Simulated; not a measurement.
Molecule: C6H13N, net charge 0, singlet state. 
Geometry from a B3LYP-D3(BJ)/def2-TZVP optimisation:
```xyz
20

C     -1.8937     0.1557     0.0009
C     -1.2277    -1.2159     0.1234
C      0.1906    -1.0968     0.6822
C      1.0496    -0.1478    -0.1516
C      0.3808     1.2213    -0.2608
C     -1.0364     1.1162    -0.8253
N      2.3675    -0.0029     0.4704
H     -2.0382     0.5751     1.0027
H     -2.8870     0.0563    -0.4439
H     -1.8258    -1.8732     0.7590
H     -1.1913    -1.6875    -0.8651
H      0.6653    -2.0821     0.7260
H      0.1600    -0.7146     1.7075
H      1.1142    -0.5674    -1.1701
H      0.3554     1.6673     0.7386
H      0.9905     1.8811    -0.8861
H     -0.9907     0.7581    -1.8598
H     -1.4994     2.1052    -0.8593
H      2.9592     0.6063    -0.0837
H      2.8356    -0.9005     0.5292
```

Wanted: atomisation energy (electronic, to ground-state atoms); the coupled-cluster value holds the core correlation from cc-pwCVTZ, in kcal/mol. Valence correlation only, unless marked. Open shells are spin-unrestricted. Spin-orbit coupling is left out. Non-relativistic. CBS(X,Y): correlation extrapolated as X^-3; Hartree-Fock from the larger set. [CCSD(T)-MP2]/basis is that difference in the basis named.

Level to compare with: RI-MP2/CBS(aug-cc-pVTZ,aug-cc-pVQZ)+[CCSD(T)-MP2]/aug-cc-pVTZ plus the core term, 1940.0 kcal/mol. It is a level with limits of its own, and the differences hold the functionals' basis error too.

Rank these functionals by how close they come to RI-MP2/CBS(aug-cc-pVTZ,aug-cc-pVQZ)+[CCSD(T)-MP2]/aug-cc-pVTZ, closest first: CAM-B3LYP/def2-TZVPD; B97M-V/def2-TZVPD; r2SCANh/def2-TZVPD.

CAM-B3LYP/def2-TZVPD (range-separated hybrid, 1932.6 kcal/mol, difference -7.4), B97M-V/def2-TZVPD (meta-GGA with VV10, 1930.6 kcal/mol, difference -9.4), r2SCANh/def2-TZVPD (hybrid meta-GGA, 1922.5 kcal/mol, difference -17.5)
